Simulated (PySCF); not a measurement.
FHOSe, SMILES O[Se]F. Atoms are numbered in the order given.

```xyz
4

Se     0.0898     0.0064     0.3939
F     -0.0150     1.3391    -0.7675
O     -0.2180    -1.3513    -0.7100
H     -1.1744    -1.4594    -0.8056
```
Charge 0, spin multiplicity 1.

Geometry optimised at B3LYP-D3(BJ)/def2-TZVP. The values are those of a single conformer.

Method: CAM-B3LYP/def2-TZVPD run with PySCF.

Mulliken values depend strongly on the basis, most of all with diffuse functions as here. ESP charges are fitted to the potential on shells at 1.4 to 2.0 van der Waals radii. Atomic charges (e):

```
atom  meta-Löwdin  Mulliken    IAO  ESP fit
----  -----------  --------  -----  -------
Se1          0.75      0.53   0.79     0.26
F2          -0.47     -0.35  -0.49    -0.21
O3          -0.63     -0.53  -0.67    -0.43
H4           0.35      0.35   0.38     0.37
```
